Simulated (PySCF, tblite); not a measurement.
Isomers of C5H9FSi2. Computed values, GFN2-xTB/tblite, gas phase, harmonic and unscaled. This tight-binding method is rough: wavenumbers can miss measured ones by several per cent, in bad cases by 10 to 20. Modes of hydrogen on silicon can be 10 to 20 % off. One conformer each.

Electronic energies: PBE0/pcSseg-1 single points on the GFN2-xTB geometries (PySCF, gas phase).

```csv
SMILES,"electronic energy, lowest = 0 (kcal/mol)"
CC1=C[SiH2]C=C[Si@@H]1F,0.0
C#C[C@@H]1CC[SiH2][Si@H]1F,27.6
C#C[Si@@H]1C[SiH2][C@H](F)C1,54.0
C#C[SiH2][Si@H]1C[C@@H](F)C1,73.5
```

Question: How do GFN2-xTB zero-point energies change the relative energies?

Answer: 
```tsv
SMILES	ZPE (kcal/mol)	of it from modes above 1550 cm⁻¹	electronic (kcal/mol)	with ZPE, lowest = 0 (kcal/mol)	lowest mode (cm⁻¹)	rings
CC1=C[SiH2]C=C[Si@@H]1F	74.2	39.9	0.0	0.0	35	1
C#C[C@@H]1CC[SiH2][Si@H]1F	74.5	38.9	27.6	27.9	52	1
C#C[Si@@H]1C[SiH2][C@H](F)C1	73.3	38.8	54.0	53.2	32	1
C#C[SiH2][Si@H]1C[C@@H](F)C1	73.3	38.7	73.5	72.6	5	1
```

The zero-point energies span 1.2 kcal/mol, from `C#C[SiH2][Si@H]1C[C@@H](F)C1` to `C#C[C@@H]1CC[SiH2][Si@H]1F`. The order is unchanged.

Question: And how do the electronic energies of GFN2-xTB itself compare?

Answer: `CC1=C[SiH2]C=C[Si@@H]1F` 0.0; `C#C[C@@H]1CC[SiH2][Si@H]1F` 7.5; `C#C[Si@@H]1C[SiH2][C@H](F)C1` 53.9; `C#C[SiH2][Si@H]1C[C@@H](F)C1` 62.9 kcal/mol, lowest = 0. Against the energies above, taken from the same isomer `CC1=C[SiH2]C=C[Si@@H]1F`, the largest difference is 20.1 kcal/mol.

Question: What do entropy and thermal enthalpy add at 298.15 K and 1 bar (rigid rotor, harmonic oscillator, one conformer each)?

Answer: 
```tsv
SMILES	point group	symmetry number	S (cal/(mol K))	H − H(0) (kcal/mol)	ZPE + H − H(0) − TS (kcal/mol)
CC1=C[SiH2]C=C[Si@@H]1F	C1	1	98.8	7.05	51.8
C#C[C@@H]1CC[SiH2][Si@H]1F	C1	1	98.6	7.08	52.2
C#C[Si@@H]1C[SiH2][C@H](F)C1	C1	1	101.2	7.24	50.4
```

Not tabulated: `C#C[SiH2][Si@H]1C[C@@H](F)C1` (lowest mode only 5 cm⁻¹).

Wall-clock times with 17 atoms in the input: PBE0/pcSseg-1 NMR shielding in PySCF (4 runs), 35 s to 2.1 min each. They ran on one thread of various Arm Neoverse and Intel Xeon processors. The times give a sense of scale. The hosts were shared, so the times are rough.
